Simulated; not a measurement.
```yaml
crystal:
  periodic: [false, false, false]
  atoms:
    - {symbol: Sn, position_ang: [-0.676268, 2.030565, -0.984195]}
    - {symbol: Sn, position_ang: [-0.474725, 1.833683, 2.817097]}
    - {symbol: Sn, position_ang: [2.221708, 0.080166, 0.570417]}
    - {symbol: Sn, position_ang: [0.900328, -1.184132, -2.833298]}
    - {symbol: Sn, position_ang: [-2.169209, -0.963762, 1.057908]}
    - {symbol: Sn, position_ang: [-0.621593, -3.210446, -0.636967]}
    - {symbol: S, position_ang: [1.818153, -2.429037, -0.731807]}
    - {symbol: S, position_ang: [0.169480, -0.657865, 2.161942]}
    - {symbol: S, position_ang: [-1.490078, -0.833507, -1.557227]}
    - {symbol: S, position_ang: [-2.457707, 1.664092, 1.137167]}
    - {symbol: S, position_ang: [1.748731, 1.018105, -1.900379]}
    - {symbol: S, position_ang: [1.031190, 2.652138, 0.899353]}
basis:
  gaussian: {orbitals: def2-TZVP, initial_orbitals: start.molden}
total_charge: -1
magnetization: {spin_polarized: true, initial_magnetization: 1}
hamiltonian: {xc: pbe0, dispersion: d4}
scf: {omitted_lower_state_checks: [starts]}
output: {orbitals: {seedname: orbitals}}
```

The file start.molden holds the orbitals of an earlier run on this structure, at another level or in another basis.

```sh
$ dft run in.yaml --threads 4 --pin off --events-out ev --progress --plain --max-ram 6963MiB
```

Q: Does this run fit into the memory that it is given?

A: No. It has 522 basis functions, and the program plans for 13 GiB where 7 GiB are given.

The PBE0-D4/def2-TZVP single point behind this (12 atoms in its input) lasted 24 s of wall time on 4 threads of Arm Neoverse V2. The host was shared, and the program was a development build.
